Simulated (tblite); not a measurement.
Start geometry of `[Si@@H]1(CC)C[C@@H](F)C[C@@H]1[SiH3]` from a force field or distance geometry (Å):
```
atom  x, y, z in Å
C1     2.4047    1.1178   -0.5681
C2     1.7137   -0.1538   -0.9676
Si3    0.6316   -0.6966    0.4408
C4    -0.4712   -2.1509   -0.0394
C5    -1.7252   -1.7016    0.7073
F6    -1.4347   -1.7212    2.0531
C7    -1.9450   -0.2528    0.2986
C8    -0.7300    0.5403    0.8205
Si9   -0.5836    2.0997   -0.1580
H10    2.1929    1.3172    0.5200
H11    2.0560    1.9865   -1.2010
H12    3.4916    0.9964   -0.6465
H13    1.1355   -0.0763   -1.8865
H14    2.5205   -0.9427   -1.1053
H15    1.3588   -1.0388    1.6628
H16   -0.6947   -2.1677   -1.1055
H17   -0.0830   -3.1038    0.3533
H18   -2.5885   -2.3438    0.4611
H19   -2.8915    0.1609    0.6797
H20   -1.8699   -0.2467   -0.8128
H21   -0.8110    0.7088    1.9158
H22   -0.3311    1.8013   -1.5868
H23   -1.8310    2.9013   -0.1329
H24    0.4736    2.9861    0.3049
```

**Question.** What comes out of this run: GFN2-xTB geometry optimisation, gas phase (tblite 0.8.0)?

**Answer.** 
```
atom  x, y, z in Å
C1     2.7748    0.9608   -0.6443
C2     1.8425   -0.2060   -0.9400
Si3    0.6652   -0.5760    0.5063
C4    -0.3848   -2.1323    0.1573
C5    -1.7799   -1.7297    0.6054
F6    -1.8516   -1.8303    1.9878
C7    -2.0290   -0.2796    0.2092
C8    -0.8522    0.5802    0.6911
Si9   -0.8526    2.2917   -0.1328
H10    3.3745    0.7528    0.2384
H11    2.2046    1.8681   -0.4612
H12    3.4493    1.1430   -1.4792
H13    1.2774    0.0102   -1.8481
H14    2.4429   -1.0920   -1.1515
H15    1.4178   -0.7054    1.7638
H16   -0.4145   -2.3859   -0.9009
H17   -0.0697   -3.0201    0.6995
H18   -2.5634   -2.4011    0.2286
H19   -2.9732    0.0688    0.6322
H20   -2.1139   -0.2454   -0.8786
H21   -0.9873    0.7392    1.7652
H22   -0.5443    2.1600   -1.5603
H23   -2.1812    2.8991   -0.0026
H24    0.1368    3.1495    0.5222
```

The energy falls by 0.797 eV over 125 L-BFGS steps, the largest force on an atom goes from 1.87 to 0.009 eV/Å, and the atoms move by 0.451 Å rms after alignment. The bond that changes most is C8–Si9 (sp3 carbon bound to silicon to SiH3 silicon), which lengthens by 0.053 Å. Bonds longer at the end by more than 0.005 Å: 8 of 24; shorter: 13. Among the angles that change most is Si3–C8–Si9, from 113.0° to 120.1°. Among the dihedrals that turn most is H12–C1–C2–Si3, from 123° to 179°. Rotational constants go from 1670, 952.2, 707.0 to 1423, 887.0, 615.5 MHz. The orientation of the end geometry is arbitrary; only internal coordinates are fixed.

Its GFN2-xTB frequencies are all real (lowest 41 cm⁻¹). One conformer, not necessarily the lowest.

The numbers are calculated, not measured.

Wall time of the runs with 24 atoms in the input: GFN2-xTB geometry optimisation, 2.4 s; GFN2-xTB harmonic vibrations run, 2.4 s. They ran on one thread of Arm Neoverse N1. The times give a sense of scale, and aren't a controlled comparison. The hosts were shared with other jobs.
